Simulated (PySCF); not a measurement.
Precursor series Hf CH3-Br. Isolated molecules, 0 K electronic values unless said otherwise. One relaxed conformer stands for each flexible species; it need not be the lowest.

The dipole moment from two functionals at the same geometries (r2SCAN-D4/def2-SVP), both in PySCF: PBE-D3(BJ)/def2-TZVP and TPSSh-D3(BJ)/def2-TZVP. 

```csv
species,TPSSh-D3(BJ)/def2-TZVP (D)
0 of 4 CH3 replaced by Br ([Hf(CH3)4]),0.01
1 of 4 CH3 replaced by Br ([Hf(CH3)3(Br)]),1.67
3 of 4 CH3 replaced by Br,1.04
4 of 4 CH3 replaced by Br ([Hf(Br)4]),0.00
```

Problem. What does PBE-D3(BJ)/def2-TZVP give for each?

Solution. 
- 0 of 4 CH3 replaced by Br ([Hf(CH3)4]): 0.01
- 1 of 4 CH3 replaced by Br ([Hf(CH3)3(Br)]): 1.70
- 3 of 4 CH3 replaced by Br: 1.06
- 4 of 4 CH3 replaced by Br ([Hf(Br)4]): 0.00
Over these rows, drawn at random from the members with no instability flagged (it was tested for open shells, ions and some series alone), PBE minus TPSSh-D3(BJ): mean +0.01 D, from 0.00 D to +0.02 D.
